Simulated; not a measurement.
Cost and result for the atomization energy of CH₅AlOSi (`[AlH2][CH]1O[SiH2]1`) (9 atoms, 9 bonds).

Cartesian coordinates in Å:
```
Al 0.162 1.140 -1.331
C 0.727 -0.117 0.027
O 0.321 -1.554 -0.098
Si -0.533 -0.849 1.128
H -1.004 0.733 -2.325
H 0.807 2.590 -1.326
H 1.703 -0.026 0.511
H -1.982 -0.654 0.907
H -0.201 -1.264 2.507
```

Total charge 0; spin multiplicity 1. The geometry is a stationary point of PBE0-D4/def2-TZVP. Program: an electronic-structure code. All runs use 2 threads of an Arm Neoverse V1 on a shared host. Times are those of one run each, without the atoms' runs, and a repeat can differ threefold. Electronic energies, without spin–orbit coupling; frozen cores. CCSD(T)/CBS adds CCSD(T) − MP2 in def2-TZVPP to the MP2 limit, and its time is that of the two runs behind it. T1 = 0.014. B3LYP takes the VWN-RPA correlation (the form of Gaussian; ORCA's B3LYP/G). HSE06 is the plane-wave form, built on full-range PBE exchange.

CCSD(T)/CBS is a level of theory with its own doubt, some kJ/mol a heavy atom from the limit and from the frozen cores, so smaller differences don't rank the functionals.

```tsv
level	functions	wall time	atomization (kcal/mol)	difference from CCSD(T)/CBS	per bond
revPBE-D4/def2-TZVPP	216	2.8 s	679.4	-11.0	-1.2
CCSD(T)/def2-SVP	89	3 s	639.3	-51.1	-5.7
PBE-D4/def2-TZVPP (with forces)	216	3.4 s	694.9	4.5	0.5
HSE06-D4/def2-TZVPP	216	4 s	683.0	-7.4	-0.8
CAM-B3LYP-D4/def2-TZVPP	216	4.5 s	689.8	-0.6	-0.1
B3LYP-D4/def2-TZVPP (with forces)	216	6 s	685.9	-4.5	-0.5
r2SCAN-D4/def2-TZVPP (with forces)	216	7 s	692.0	1.6	0.2
r2SCANh-D4/def2-TZVPP	216	7 s	686.6	-3.8	-0.4
B2PLYP/def2-TZVPP	216	7 s	679.2	-11.2	-1.2
ωB97M-V/def2-TZVPP (with forces)	216	15 s	691.0	0.6	0.1
MP2/def2-QZVPP	404	23 s	692.7	2.3	0.3
CCSD(T)/def2-TZVPP	216	75 s	669.7	-20.7	-2.3
CCSD(T)/CBS(def2)	–	98 s	690.4	0.0	0.0
```

The D4 term adds +7.0 kcal/mol with B3LYP and +3.6 kcal/mol with PBE0; it sums over pairs of atoms, weighted by their polarisabilities, and B3LYP, whose exchange is more repulsive, gets the larger term. From PBE to PBE0 (25 % exact exchange), in def2-TZVPP and without D4, the atomization energy moves by −11.8 kcal/mol: exact exchange takes away binding that semilocal exchange gives to molecules. Leaving LDA and LC-ωPBE aside and taking each functional with its dispersion term where it has one, the values, not all of them listed here, spread over 32.0 kcal/mol, from BHLYP-D4 to B97M-V. LDA lies +93.2 kcal/mol from PBE without D4, its usual overbinding.
